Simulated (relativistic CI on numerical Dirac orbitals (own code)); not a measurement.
Fm64+: q coefficients and field-shift factors

Computed by Dirac-Coulomb-Breit CI, separate exchange-only KLI orbitals for each configuration, derivatives by finite differences, unscaled Slater integrals, QED left out (own radial code, finite nucleus).

Configurations in the expansion (outside the closed core [Ar] 3d10): 4s2.4p6, 4s2.4p5.4d, 4s2.4p5.4f, 4s.4p6.4d, 4s.4p6.4f, 4p6.4d2, 4p5.4d3, 4p5.4d2.4f. Double excitations out of closed p, d and f shells are left out; levels of such configurations are missing from the list, as are those of other unlisted configurations, and high levels can miss mixing partners.

With x = (α/α₀)² − 1 an excitation energy changes as ω = ω₀ + qx; K = 2q/ω₀ is the relative enhancement. Terms are leading LS components, so labels can repeat. The field-shift factor is F = δν/δ⟨r²⟩ for the transition from the lowest level.

Lowest level 4s2.4p6 1S_0.

| Level | ω₀ (cm⁻¹) | q (cm⁻¹) | K | F (GHz/fm²) |
| --- | --- | --- | --- | --- |
| 4s2.4p5.4d 3P°_0 | 1977210 | 165600 | 0.168 | 116 |
| 4s2.4p5.4d 3P°_1 | 2052118 | 180300 | 0.176 | 120 |
| 4s2.4p5.4d 3F°_3 | 2071041 | 166500 | 0.161 | 111 |
| 4s2.4p5.4d 3D°_2 | 2090388 | 168100 | 0.161 | 117 |
| 4s2.4p5.4d 3F°_4 | 2779895 | 954500 | 0.687 | 203 |
| 4s2.4p5.4d 1D°_2 | 2812094 | 955900 | 0.68 | 213 |
| 4s2.4p5.4d 3D°_3 | 2877899 | 955500 | 0.664 | 216 |
| 4s2.4p5.4d 1P°_1 | 3098514 | 981200 | 0.633 | 192 |
| 4s2.4p5.4f 3D_1 | 5175282 | 1.003e+06 | 0.388 | 204 |
| 4s2.4p5.4f 3G_4 | 5247196 | 973400 | 0.371 | 387 |
| 4s2.4p5.4f 3D_2 | 5249269 | 1.004e+06 | 0.382 | 294 |
| 4s2.4p5.4f 3F_3 | 5289627 | 977600 | 0.37 | 382 |
| 4s2.4p5.4f 3G_5 | 5450860 | 1.192e+06 | 0.437 | 420 |

At this charge energies of transitions that change n are usually good to better than 1 %, and those within a shell (Δn = 0) to a few per cent.
